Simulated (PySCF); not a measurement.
Choosing a molecule for a target property.

Species are written as SMILES; each is one conformer at its optimised geometry, gas phase, non-relativistic unless stated. Electronic properties by PySCF.

The conformers computed, where there is a choice (atom-mapped SMILES and torsion angles):
- `[SiH3:1][O:2][c:3]1[cH:4][cH:5][cH:6][c:7]2[c:8]1[CH:9]=[CH:10][SiH2:11]2`: Si1–O2–C3–C4 -2°
- `[CH2:1]=[CH:2][GeH2:3][CH2:4][CH3:5]`: C1–C2–Ge3–C4 114°, C2–Ge3–C4–C5 178°

**Question.** Wanted: lowest triplet excitation (Tamm–Dancoff) between 4 eV and 6.85 eV (TDA B3LYP/def2-SVPD) and smallest rotational constant below 1.6 GHz (PBE0-D3(BJ)/def2-SVP), at PBE0-D3(BJ)/def2-SVP geometries. Which candidate meets both?
A. `C1[C@H]([GeH3])[C@@H]1C`
B. `[SiH3]Oc1cccc2c1C=C[SiH2]2`
C. `[GeH3][CH]1CCC1`
D. `C=[CH][GeH2][CH2]C`

**Answer.** D. Computed values:
```
                   species  lowest triplet excitation (Tamm–Dancoff)  smallest rotational constant
[SiH3]Oc1cccc2c1C=C[SiH2]2                                   2.89 eV                     0.418 GHz
        C=[CH][GeH2][CH2]C                                   4.31 eV                     1.473 GHz
           [GeH3][CH]1CCC1                                   6.80 eV                     1.669 GHz
   C1[C@H]([GeH3])[C@@H]1C                                   6.91 eV                     1.576 GHz
```

Wall times with 15 to 21 atoms in the input: PBE0-D3(BJ)/def2-SVP geometry optimisation (4 runs), 34 s to 4 min each; TDDFT B3LYP/def2-SVPD (4 runs), 2.1 to 4.1 min each. They ran on one thread of Arm Neoverse V1 or Arm Neoverse V2. The times give a sense of scale, and aren't a controlled comparison. The hosts were shared with other jobs.
